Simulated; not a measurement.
Born–Oppenheimer molecular dynamics of Br + H2O2 (5 atoms, charge -1, multiplicity 1). It goes on from the last frame of an earlier run, with new velocities.

Theory: RKS PBE/def2-SVP.

* ensemble: NVE (velocity Verlet)
* time step: 0.5 fs
* steps asked: 100
* starting velocities drawn for: 700 K
* seed: 104406

Frames 2.5 fs apart, positions in Å, forces in eV/Å.

Velocities at 15.0 fs (Å/ps):

```
Br -0.10 -1.00 2.73
O 0.03 1.71 -12.69
O -0.27 3.88 -1.87
H 6.25 5.69 10.76
H 5.91 -15.26 4.36
```

```xyz
5
Properties=species:S:1:pos:R:3:forces:R:3 time_fs=15.0 energy_less_start_eV=0.060 T=544
Br 0.067 0.377 -2.034 -0.13 -0.08 -0.03
O 0.009 -0.958 0.893 -0.12 1.46 0.97
O -0.060 0.583 1.094 -0.07 -1.71 -0.47
H -0.130 -0.865 -0.078 0.13 -0.62 -0.81
H -0.149 0.709 0.086 0.20 0.94 0.34
5
Properties=species:S:1:pos:R:3:forces:R:3 time_fs=17.5 energy_less_start_eV=0.087 T=477
Br 0.066 0.374 -2.027 -0.11 -0.06 -0.12
O 0.009 -0.951 0.865 0.00 1.27 1.97
O -0.061 0.589 1.089 0.00 -2.01 0.07
H -0.113 -0.867 -0.093 0.01 -0.41 -1.55
H -0.129 0.703 0.099 0.10 1.20 -0.38
5
Properties=species:S:1:pos:R:3:forces:R:3 time_fs=20.0 energy_less_start_eV=-0.012 T=731
Br 0.066 0.372 -2.021 -0.09 -0.05 -0.19
O 0.008 -0.939 0.842 -0.24 1.22 -0.25
O -0.062 0.588 1.083 -0.01 -1.83 -0.29
H -0.093 -0.893 -0.183 0.24 -0.08 0.80
H -0.103 0.765 0.095 0.10 0.74 -0.06
5
Properties=species:S:1:pos:R:3:forces:R:3 time_fs=22.5 energy_less_start_eV=-0.034 T=788
Br 0.066 0.369 -2.014 -0.06 0.00 -0.27
O 0.007 -0.923 0.819 -0.21 0.95 -0.96
O -0.062 0.580 1.077 -0.01 -1.15 -0.92
H -0.061 -0.923 -0.235 0.19 0.37 1.50
H -0.071 0.869 0.089 0.09 -0.16 0.66
5
Properties=species:S:1:pos:R:3:forces:R:3 time_fs=25.0 energy_less_start_eV=-0.061 T=856
Br 0.065 0.367 -2.008 -0.01 0.09 -0.37
O 0.006 -0.903 0.794 -0.05 0.62 0.53
O -0.063 0.568 1.067 0.01 -0.42 -0.53
H -0.018 -0.933 -0.208 0.02 0.55 -0.11
H -0.034 0.965 0.118 0.03 -0.84 0.48
5
Properties=species:S:1:pos:R:3:forces:R:3 time_fs=27.5 energy_less_start_eV=0.007 T=682
Br 0.065 0.364 -2.002 0.03 0.15 -0.48
O 0.004 -0.881 0.770 -0.02 0.17 2.07
O -0.064 0.554 1.056 -0.05 0.00 0.82
H 0.028 -0.911 -0.191 0.01 0.48 -1.87
H 0.006 1.014 0.171 0.03 -0.79 -0.54
5
Properties=species:S:1:pos:R:3:forces:R:3 time_fs=30.0 energy_less_start_eV=-0.008 T=719
Br 0.064 0.362 -1.996 0.07 0.15 -0.56
O 0.002 -0.859 0.753 0.15 -0.68 -0.33
O -0.065 0.540 1.048 -0.16 0.65 1.61
H 0.073 -0.861 -0.263 -0.11 0.36 0.29
H 0.047 1.017 0.195 0.06 -0.49 -1.01
5
Properties=species:S:1:pos:R:3:forces:R:3 time_fs=32.5 energy_less_start_eV=0.041 T=595
Br 0.064 0.359 -1.991 0.12 0.20 -0.64
O 0.000 -0.839 0.735 0.35 -1.56 -1.62
O -0.067 0.528 1.045 -0.05 1.89 0.87
H 0.112 -0.790 -0.324 -0.30 -0.03 1.47
H 0.091 0.988 0.166 -0.12 -0.50 -0.08
5
Properties=species:S:1:pos:R:3:forces:R:3 time_fs=35.0 energy_less_start_eV=0.059 T=546
Br 0.063 0.357 -1.986 0.15 0.30 -0.73
O 0.000 -0.824 0.712 0.29 -2.22 -0.74
O -0.069 0.524 1.045 0.13 2.50 0.25
H 0.134 -0.722 -0.306 -0.26 -0.51 0.62
H 0.127 0.932 0.130 -0.31 -0.06 0.60
5
Properties=species:S:1:pos:R:3:forces:R:3 time_fs=37.5 energy_less_start_eV=0.151 T=313
Br 0.063 0.355 -1.982 0.16 0.37 -0.82
O 0.001 -0.818 0.686 -0.09 -2.59 1.84
O -0.070 0.529 1.047 0.14 2.03 0.43
H 0.142 -0.683 -0.261 0.07 -0.59 -1.73
H 0.146 0.875 0.126 -0.28 0.78 0.29
5
Properties=species:S:1:pos:R:3:forces:R:3 time_fs=40.0 energy_less_start_eV=0.124 T=380
Br 0.063 0.354 -1.978 0.16 0.41 -0.95
O 0.002 -0.822 0.666 -0.03 -2.05 1.40
O -0.071 0.541 1.050 0.09 1.02 0.53
H 0.151 -0.678 -0.300 -0.06 -0.54 -0.82
H 0.149 0.862 0.137 -0.16 1.15 -0.17
5
Properties=species:S:1:pos:R:3:forces:R:3 time_fs=42.5 energy_less_start_eV=0.078 T=498
Br 0.063 0.352 -1.975 0.16 0.45 -1.08
O 0.002 -0.833 0.652 0.21 -0.95 -0.14
O -0.071 0.558 1.056 0.21 0.20 -0.15
H 0.156 -0.705 -0.383 -0.36 -0.30 1.24
H 0.141 0.913 0.144 -0.22 0.59 0.14
```

Of the whole run (50 fs, mean temperature of the second half 514 K): The conserved energy stayed within 0.17 meV per atom of its start (net change 0.11 meV per atom), so the integration is sound. A run of 0.05 ps of so small a system gives no equilibrium averages. Limits of this set-up: an anion without diffuse functions, the dipole of an ion depends on the origin.

Run time: 110 s on 1 thread of Intel(R) Xeon(R) Processor @ 2.70GHz, with other jobs on the host, peak memory 0.1 GiB.
